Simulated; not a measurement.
`OC(F)([SiH3])[SeH]` + GeH₄ → `[GeH3][SeH]` + `OC(F)[SiH3]`  (formal exchange of groups at the Se–C bond)

Calculated with an electronic-structure code (gas phase, PBE0-D4/def2-TZVP geometries, no zero-point term in ΔE). CBS: MP2 limit from def2 TZ/QZ plus the TZ coupled-cluster correction, frozen cores. Functionals use def2-TZVPP. B3LYP here is the variant with VWN-RPA as its local correlation; programs differ in this. For Ge, Se outer-core shells are correlated without core-valence functions, which leaves a few kJ/mol of doubt a bond. Scalar relativity is left out up to krypton. One conformer a species, not always the lowest.

```tsv
level	ΔE (kJ/mol)
BLYP-D4	-89.8
B3LYP-D4	-97.9
r2SCAN0-D4	-102.3
ωB97M-V	-97.7
r2SCAN	-95.6
HF/def2-SVP	-126.3
MP2/def2-SVP	-99.1
HF/def2-TZVPP	-126.3
```

Q: What does CCSD(T)/CBS give? (Estimate.)

A: Computed: -97.9 kJ/mol. The listed levels differ from it by 8.1, 0.0, -4.4, 0.2, 2.3, -28.4, -1.2, -28.4 kJ/mol.

Q: What do rigid-rotor, harmonic-oscillator terms from PBE0-D4/def2-TZVP frequencies (298.15 K, 1 bar) make of the CCSD(T)/CBS value? (Best estimate.)

A: The calculation gave: ΔZPE = +11.7 kJ/mol, ΔH = -87.4 kJ/mol, ΔS = 33 J/(mol·K), ΔG = -97.4 kJ/mol.

Largest T1 diagnostic among the species: 0.012.

In def2-TZVPP, CCSD(T) changes the Hartree–Fock value by +28.9 kJ/mol (the triples alone add +5.5 kJ/mol) and MP2 changes it by +28.0 kJ/mol. Leaving LDA and LC-ωPBE aside and taking each functional with its dispersion term where it has one, the values, not all of them listed here, spread over 20.1 kJ/mol, from BHLYP-D4 to revPBE-D4. LDA lies +14.1 kJ/mol from PBE without D4. From BLYP to BHLYP (50 % exact exchange), in def2-TZVPP and without D4, ΔE moves by −13.1 kJ/mol.

CCSD(T)/CBS has its own doubt, a few kJ/mol and more with outer-core shells, so smaller differences from it don't rank the levels.

Wall-clock times of runs on species here (5 to 10 atoms): revPBE-D4/def2-TZVPP single point (4 runs), 0.65 to 2.4 s each; BHLYP-D4/def2-TZVPP single point (4 runs), 0.75 to 3.6 s each; LC-wPBE/def2-TZVPP single point (3 runs), 1.9 to 3.2 s each; r2SCAN0-D4/def2-TZVPP single point (4 runs), 1.4 to 5.5 s each; wB97M-V/def2-TZVPP single point (4 runs), 2.8 to 13 s each; PBE0-D4/def2-TZVP vibrational analysis (4 runs), 17 s to 2.7 min each. They ran on 2 to 4 threads of various AMD EPYC and Arm Neoverse processors (where recorded). Some hosts were shared, so the times are rough. The program was a development build.
